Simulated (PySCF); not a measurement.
B(H)3(OH2) (BH5O), SMILES B.O (of its parts, which are bonded in the computed structure), neutral, multiplicity 1. Atoms are numbered in the order given.

```xyz
7

B      0.9560    -0.0170     0.0000
H      1.2314     0.5525     1.0188
H      1.1387    -1.2077     0.0000
H      1.2314     0.5525    -1.0188
O     -0.7683     0.1095     0.0000
H     -1.1174    -0.3441     0.7785
H     -1.1174    -0.3441    -0.7785
```

The structure is a stationary point at B3LYP-D3(BJ)/def2-TZVP.

The numbers are results of PBE0/pcSseg-2 (PySCF), not measurements.

GIAO shieldings, no solvent; atoms alike by connectivity are averaged. δ = σ(ref) − σ: ¹¹B against BF3 (σ = 88.8 ppm); ¹H against TMS (σ = 31.54 ppm); ¹⁷O against H2O (σ = 327.8 ppm), references at their B3LYP-D3(BJ)/def2-TZVP geometries, non-relativistic.

Problem. Estimate the chemical shifts. (An estimate is asked for; the answer gives what the named calculation found.)

Solution. 
```tsv
nucleus	atoms	count	δ (ppm)
¹¹B	B1	1	-5.6
¹H	H2, H3, H4	3	3.74
¹H	H6, H7	2	2.82
¹⁷O	O5	1	17.1
```
